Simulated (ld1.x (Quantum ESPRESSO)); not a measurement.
# Hg (Z = 80): excitation energies, all-electron against TM semilocal

- Element: Hg (Z = 80)
- Generator: ld1.x (Quantum ESPRESSO) 7.5
- Type: norm-conserving Troullier–Martins (semilocal form)
- Functional: PBE
- Relativity: scalar-relativistic
- Frozen core: [Kr] 4d10
- Valence charge: 34
- Reference configuration: 4f14 5s2 5p6 5d10 6s1 6p1
- Partial waves: 5s (bound): rc 1.00 bohr; 5p (bound): rc 1.80 bohr; 4f (bound): rc 0.85 bohr; 5d (bound): rc 1.35 bohr
- Local potential: the d channel
- Core correction: none

Occupied shells without a wave of their own: 6p, 6s. They enter only through the test configuration that unscreens the potential.

Energies are relative to the spin-unpolarised reference configuration 4f14 5s2 5p6 5d10 6s1 6p1; without spin polarisation the order of configurations can differ from experiment.

```json
{"valence configuration": "4f14 5s2 5p6 5d10 6s2 6p0", "charge": "0", "ΔE all-electron (eV)": "-6.039", "error AE − PS (meV)": "-91"}
{"valence configuration": "4f14 5s2 5p6 5d10 6s1 6p0", "charge": "+1", "ΔE all-electron (eV)": "4.649", "error AE − PS (meV)": "-581"}
{"valence configuration": "4f14 5s2 5p6 5d10 6s0 6p0", "charge": "+2", "ΔE all-electron (eV)": "23.624", "error AE − PS (meV)": "-1199"}
{"valence configuration": "4f14 5s2 5p6 5d10 6s1.5 6p0", "charge": "+0.5", "ΔE all-electron (eV)": "-1.683", "error AE − PS (meV)": "-320"}
{"valence configuration": "4f14 5s1 5p6 5d10 6s2 6p0", "charge": "+1", "ΔE all-electron (eV)": "119.490", "error AE − PS (meV)": "-519"}
{"valence configuration": "4f14 5s2 5p6 5d9 6s0 6p0", "charge": "+3", "ΔE all-electron (eV)": "59.150", "error AE − PS (meV)": "-1794"}
{"valence configuration": "4f14 5s2 5p6 5d9 6s2 6p1", "charge": "0", "ΔE all-electron (eV)": "4.333", "error AE − PS (meV)": "+231"}
```

Levels in the configuration 4f14 5s2 5p6 5d10 6s2 6p0:

```json
{"level": "4f", "all-electron (eV)": "-95.888", "pseudo (eV)": "-96.226"}
{"level": "5s", "all-electron (eV)": "-118.182", "pseudo (eV)": "-118.523"}
{"level": "5p", "all-electron (eV)": "-66.515", "pseudo (eV)": "-66.855"}
{"level": "5d", "all-electron (eV)": "-9.860", "pseudo (eV)": "-10.180"}
{"level": "6s", "all-electron (eV)": "-6.816", "pseudo (eV)": "-7.238"}
```

The 6p, 6s levels have no wave, so the channel is fitted at the deeper level alone: the likely source of the large errors.

A Bessel basis up to 400 Ry misses an occupied level by 0.13 Ry, so cutoffs and ghosts were not judged. The potential misses its own reference levels by up to 0.4 eV.

Cost: the calculation behind this took 2.5 s of wall time on one thread (processor not recorded).
